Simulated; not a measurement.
An input meant for Eu(CH2SiH3)3 (C3H15EuSi3) (charge 0, septet).

```yaml
crystal:
  periodic: [false, false, false]
  atoms:
    - {symbol: Eu, position_ang: [-0.602706, 0.000427, 0.117009]}
    - {symbol: C, position_ang: [1.769921, 0.390529, 0.800384]}
    - {symbol: Si, position_ang: [2.396920, -0.130278, -0.834937]}
    - {symbol: H, position_ang: [2.108365, 1.394684, 1.101072]}
    - {symbol: H, position_ang: [1.988749, -0.335620, 1.603908]}
    - {symbol: H, position_ang: [1.144055, -0.585615, -1.641216]}
    - {symbol: H, position_ang: [2.940354, 0.970383, -1.694996]}
    - {symbol: H, position_ang: [3.280395, -1.337054, -0.961016]}
    - {symbol: C, position_ang: [-1.066585, 2.483716, -0.087905]}
    - {symbol: Si, position_ang: [-1.256256, 2.680209, 1.727176]}
    - {symbol: H, position_ang: [-0.159825, 2.908377, -0.542719]}
    - {symbol: H, position_ang: [-1.960760, 2.656954, -0.707482]}
    - {symbol: H, position_ang: [-1.298152, 1.252868, 2.305294]}
    - {symbol: H, position_ang: [-0.120570, 3.337851, 2.435706]}
    - {symbol: H, position_ang: [-2.557989, 3.264921, 2.178400]}
    - {symbol: C, position_ang: [-0.540507, -2.531943, 0.239659]}
    - {symbol: Si, position_ang: [-1.180221, -2.727040, -1.469684]}
    - {symbol: H, position_ang: [0.515434, -2.792441, 0.407364]}
    - {symbol: H, position_ang: [-1.180341, -2.905348, 1.054624]}
    - {symbol: H, position_ang: [-1.470918, -1.301008, -1.980913]}
    - {symbol: H, position_ang: [-0.236950, -3.293445, -2.478670]}
    - {symbol: H, position_ang: [-2.512424, -3.401116, -1.571068]}
basis:
  gaussian: {orbitals: def2-mTZVPP}
magnetization: {spin_polarized: true, initial_magnetization: 12}
hamiltonian: {xc: {name: revPBE}}
scf: {omitted_lower_state_checks: [starts]}
output: {forces: true}
```

```sh
$ dft run in.yaml --threads 4 --pin off --events-out ev --progress --plain --max-ram 6963MiB
```

Shortened log:

```
Functional definition: revPBE
basis functions trapped inside cores are left out: 1
2850 factors; their error is unknown
mean field evaluation 1: about -46283.6108 eV, gradient 7.0e1 eV
mean field evaluation 2: about -45614.8742 eV, gradient 4.0e2 eV
mean field evaluation 4: about -46212.0383 eV, gradient 2.0e2 eV
mean field evaluation 8: about -46307.7093 eV, gradient 4.6e-1 eV
mean field evaluation 16: about -46307.7139 eV, gradient 9.6e-3 eV
mean field -46307.71395094 eV, -1701.7770992010 hartree, gradient 4.7e-6 eV, S^2 42.013796; 0 other end points of the search recorded, 0 dependent functions left out
reference -46307.71410058 eV, -1701.7771047005 hartree; 61, 49 occupied and 220, 232 virtual orbitals, 2850 factors
Total energy: -46307.71410058 eV, -1701.7771047005 hartree
Atom 0 at    -0.602706     0.000427     0.117009 Å, force    -1.044929    -0.533564    -0.004138 eV/Å
Atom 1 at     1.769921     0.390529     0.800384 Å, force     2.674148     0.505292     1.071040 eV/Å
Atom 2 at     2.396920    -0.130278    -0.834937 Å, force    -1.138917    -0.461305    -2.361558 eV/Å
Atom 3 at     2.108365     1.394684     1.101072 Å, force    -0.429261     0.177753     0.338049 eV/Å
Atom 4 at     1.988749    -0.335620     1.603908 Å, force    -0.582664    -0.017361     0.366136 eV/Å
Atom 5 at     1.144055    -0.585615    -1.641216 Å, force     0.289920     0.320846     0.131697 eV/Å
Atom 6 at     2.940354     0.970383    -1.694996 Å, force     0.331755     0.010115     0.140645 eV/Å
Atom 7 at     3.280395    -1.337054    -0.961016 Å, force     0.227987     0.027801     0.548804 eV/Å
Atom 8 at    -1.066585     2.483716    -0.087905 Å, force    -0.279740     2.438618    -0.876650 eV/Å
Atom 9 at    -1.256256     2.680209     1.727176 Å, force    -0.431450    -0.928116     1.465844 eV/Å
Atom 10 at    -0.159825     2.908377    -0.542719 Å, force    -0.019930    -0.215132    -0.184916 eV/Å
Atom 11 at    -1.960760     2.656954    -0.707482 Å, force     0.194188    -0.322567    -0.099890 eV/Å
Atom 12 at    -1.298152     1.252868     2.305294 Å, force     0.111692     0.090790    -0.116809 eV/Å
Atom 13 at    -0.120570     3.337851     2.435706 Å, force     0.210428     0.321780    -0.128247 eV/Å
Atom 14 at    -2.557989     3.264921     2.178400 Å, force     0.045170     0.152100    -0.208305 eV/Å
Atom 15 at    -0.540507    -2.531943     0.239659 Å, force     0.279858    -2.388403     0.662011 eV/Å
Atom 16 at    -1.180221    -2.727040    -1.469684 Å, force    -0.834590     0.397658    -1.563307 eV/Å
Atom 17 at     0.515434    -2.792441     0.407364 Å, force     0.063518     0.383911     0.172932 eV/Å
Atom 18 at    -1.180341    -2.905348     1.054624 Å, force    -0.045796     0.385138     0.122616 eV/Å
Atom 19 at    -1.470918    -1.301008    -1.980913 Å, force     0.084725    -0.136951     0.093244 eV/Å
Atom 20 at    -0.236950    -3.293445    -2.478670 Å, force     0.198114    -0.108467     0.225712 eV/Å
Atom 21 at    -2.512424    -3.401116    -1.571068 Å, force     0.095773    -0.099937     0.205091 eV/Å
Dipole moment:     0.690697    -0.134166    -0.055199 e Å
Checks for a lower state left out: starts
```

In this input the spin is set far too high (12 unpaired electrons typed, 6 in the septet as meant). The run converged. The result belongs to that input, not to the species as meant.

In the def2 sets Eu takes a core potential; there is no spin–orbit coupling. With an open 4f shell the SCF may have ended on a state above the lowest.

Timing: the run behind this (22 atoms in its input) took 34 s on 4 threads of Arm Neoverse V2. The host was shared, so the time is rough. The program was a development build.
